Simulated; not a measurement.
`C=C/C=C/C` + `[AlH3]` → `C/C=[CH]/[AlH2]` + ethylene  (formal exchange of groups at a C–C bond)

Gas-phase electronic energies from the program, PBE0-D4/def2-TZVP geometries. CCSD(T)/CBS adds triple-zeta CCSD(T) − MP2 to the extrapolated MP2 energy (def2 sets, frozen cores). This one scheme is used for every species. Double bonds are as drawn, so ΔE can hold a change between cis and trans. DFT in def2-TZVPP. Each species was taken in one conformer, which may not be the lowest.

CCSD(T)/CBS gives -19.9 kJ/mol.

Task: Another level gave -15.6 kJ/mol. Which?
A. PBE-QIDH/def2-TZVPP
B. CCSD/def2-TZVPP
C. revPBE-D4/def2-TZVPP
D. LDA (SPW92)/def2-TZVPP

Result: A. PBE-QIDH -15.6, CCSD/def2-TZVPP -20.1, LDA (SPW92) -2.6, revPBE-D4 -8.6 kJ/mol.

Largest T1 diagnostic among the species: 0.011.

At CCSD(T), def2-SVP lies +10.6 kJ/mol from the extrapolated value and def2-TZVPP +0.9 kJ/mol. Leaving LDA and LC-ωPBE aside and taking each functional with its dispersion term where it has one, the values, not all of them listed here, spread over 16.3 kJ/mol, from ωB97M-V to B97M-V. LDA lies +9.7 kJ/mol from PBE without D4.

CCSD(T)/CBS has its own doubt, a few kJ/mol and more with outer-core shells, so smaller differences from it don't rank the levels.

Wall-clock times of runs on species here (4 to 13 atoms): revPBE-D4/def2-TZVPP single point (4 runs), 0.35 to 2.4 s each; PBE0-D4/def2-TZVP vibrational analysis (4 runs), 6 s to 2.5 min each. They ran on 2 to 4 threads of AMD EPYC 7R13 or Arm Neoverse V2 (where recorded). Some hosts were shared with other jobs. The program was a development build.
